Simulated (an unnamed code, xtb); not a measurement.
# Two structures of CH6BGaO2

Structure I is a singlet given by its coordinates and structure II is `CB[O][GaH][OH]`, a singlet. Both are isolated molecules in the gas phase, relaxed with PBE0-D3(BJ)/pcseg-1; the shapes shown needn't be the lowest conformers.

I (Å):

```xyz
11

C     0.8702   -0.9646    0.0015
B     0.5063    0.5673    0.2741
Ga    0.7075    0.2192   -2.8100
O    -0.1026    0.9833   -1.1246
O     1.6495   -1.0444   -1.2657
H    -0.5497    1.8379   -1.0992
H    -0.3400    0.7266    1.1343
H     1.5159    1.2414    0.4652
H     1.4674   -1.4576    0.7788
H     0.0019   -1.6053   -0.2001
H     2.5280   -0.6785   -1.0744
```

Close contacts (Å): C1–B2 1.60, C1–O5 1.49, B2–O4 1.58, Ga3–O4 2.02, Ga3–O5 2.21, C1–H9 1.10, C1–H10 1.10, B2–H7 1.22, B2–H8 1.23, O4–H6 0.96, O5–H11 0.97.

II (Å):

```xyz
11

C    -0.9853    0.5918   -0.4323
B    -0.8780    0.0313    1.0316
Ga    1.7413   -1.1683    0.7228
O     0.2119   -0.5896    1.5363
O     3.1240   -1.1529    1.8663
H    -1.1647    1.6771   -0.3949
H    -1.8696    0.1733   -0.9352
H    -0.1120    0.4163   -1.0766
H    -1.8146    0.1644    1.7896
H     1.8595   -1.6919   -0.7201
H     2.8772   -0.8214    2.7404
```

**Question.** Estimate which is lower in electronic energy at CCSD(T)/def2-SVP + ΔMP2/def2-TZVPP, and by roughly how much.

**Answer.** The CCSD(T)/def2-SVP + ΔMP2/def2-TZVPP calculation puts structure II lower, by 1.688 eV.

The same difference at several levels:

```json
{"level": "PBE0-D3(BJ)/pcseg-1", "geometry": "PBE0-D3(BJ)/pcseg-1", "E(II) − E(I) (eV)": "−1.340", "departure from the last row (eV)": "+0.348", "job, with rough time for the two": "optimisation, 7.4 min"}
{"level": "HF/def2-SVP", "geometry": "PBE0-D3(BJ)/pcseg-1", "E(II) − E(I) (eV)": "−1.902", "departure from the last row (eV)": "−0.213", "job, with rough time for the two": "part of the CCSD(T) run"}
{"level": "MP2/def2-SVP", "geometry": "PBE0-D3(BJ)/pcseg-1", "E(II) − E(I) (eV)": "−1.836", "departure from the last row (eV)": "−0.147", "job, with rough time for the two": "part of the CCSD(T) run"}
{"level": "CCSD(T)/def2-SVP", "geometry": "PBE0-D3(BJ)/pcseg-1", "E(II) − E(I) (eV)": "−1.611", "departure from the last row (eV)": "+0.077", "job, with rough time for the two": "single point"}
{"level": "CCSD(T)/def2-SVP + ΔMP2/def2-TZVPP", "geometry": "PBE0-D3(BJ)/pcseg-1", "E(II) − E(I) (eV)": "−1.688", "departure from the last row (eV)": "", "job, with rough time for the two": "single point, 91 s"}
```

The levels shown agree on the order. The largest departure from CCSD(T)/def2-SVP + ΔMP2/def2-TZVPP is that of PBE0-D3(BJ)/pcseg-1, 0.348 eV. Levels run at GFN2-xTB geometries aren't shown. The last row adds to CCSD(T) the change of the MP2 difference between the two basis sets, here −0.077 eV.

With harmonic frequencies from PBE0-D3(BJ)/pcseg-1 (ideal gas, rigid rotor, one conformer each, 298.15 K, 1 atm): on the last row, ΔE + ΔZPE = −1.836 eV. A mode under 50 cm⁻¹ makes harmonic enthalpies and free energies unreliable, so none is given.

The correlated steps freeze 13 core orbitals; the filled d shell of Ga is correlated, in a basis made for valence electrons. Codes used: unnamed code; the last row on 2 threads of Intel(R) Xeon(R) Processor @ 2.50GHz (Skylake/Cascade Lake) on a shared host.

Timing: 14 timed runs behind this (inputs of 11 atoms) took 1.2 s to 6.2 min of wall time each (median 16 s), on 2 threads of Intel Xeon at 2.5 GHz (Skylake/Cascade Lake). The machines were shared, so the times are rough. The unnamed code was a development build.
